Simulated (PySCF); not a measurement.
C3H6CuNS2: core ionisation energies

C3H6CuNS2 (singlet state).
Structure used (PBE0-D3(BJ)/def2-SVP), in Å, numbered top down from 1:
```
atom  x, y, z in Å
Cu1   -0.820    0.031   -1.072
S2    -0.715    0.021    1.116
C3     0.425    1.368    1.514
C4     0.304   -1.420    1.514
H5     1.359    1.280    0.944
H6     0.630    1.362    2.594
H7    -0.081    2.305    1.247
H8     1.241   -1.415    0.942
H9     0.510   -1.431    2.594
H10   -0.283   -2.309    1.249
N11   -0.864    0.043   -2.881
C12   -0.848    0.051   -4.068
S13   -0.827    0.062   -5.670
```

Level of theory: delta-SCF UKS SCAN, pcX-2 on the ionised atom (unc-x2c-TZVPall on a metal), pcseg-1 elsewhere, spin-free X2C (PySCF). Each binding energy is the total energy of the core-ionised species, with the hole localised on one atom, minus that of the ground state; both are solved self-consistently, so orbital relaxation is included.

**Question.** What binding energy does each computed site have?

**Answer.** 
```
atom(s)   bonded to     level  binding energy (eV)  2p1/2 (eV)  above the level's lowest (eV)  count
    Cu1     N and S  Cu 2p3/2               938.44      959.09                           0.00      1
     S2  2 C and Cu      S 1s              2478.99           –                          +3.68      1
  C3/C4   S and 3 H      C 1s               292.23           –                          +1.00      2
    N11    C and Cu      N 1s               403.36           –                           0.00      1
    C12     N and S      C 1s               291.23           –                           0.00      1
    S13           C      S 1s              2475.31           –                           0.00      1
```

The listed C 1s values span 1.00 eV, from C12 (bonded to N and S) to C3/C4 (bonded to S and 3 H).

Lowest listed S 1s: S13, bonded to C. Highest, 3.68 eV above it: S2, bonded to 2 C and Cu.

**Question.** What is the longest wavelength that can ionise S 1s of S13 vertically?

**Answer.** λ = hc/E = 12398.42 eV Å / 2475.31 eV = 5.009 Å.

Atoms equivalent by their bonding share one computed value, that of the first of them. Not every level is listed. The unrestricted hole states depart most from a pure doublet (⟨S²⟩ = 0.75; over 0.85 named) for C 1s of C3/C4 (0.90), which makes this value less certain. For 2p shells one spin-free hole was relaxed; a mean-field spin–orbit operator and the ground-state splitting of the three 2p orbitals were then diagonalised within the shell. The shell's mean is (2 × 2p3/2 + 2p1/2)/3, and the degeneracies 2j + 1 give areas of 2:1. 2p1/2 minus 2p3/2 (ligand field included): Cu 20.65 eV. Satellites of the metal's 2p lines aren't described. Geometry: PBE0-D3(BJ)/def2-SVP; no solvent, vibrations or thermal averaging. Metal 2p energies of this one-determinant scheme are less reliable than its 1s energies.

The run took 3.1 min wall on AMD EPYC, one thread, shared host with 64 logical CPUs at a one-minute load of 61, and the process peaked at 0.85 GiB of memory.
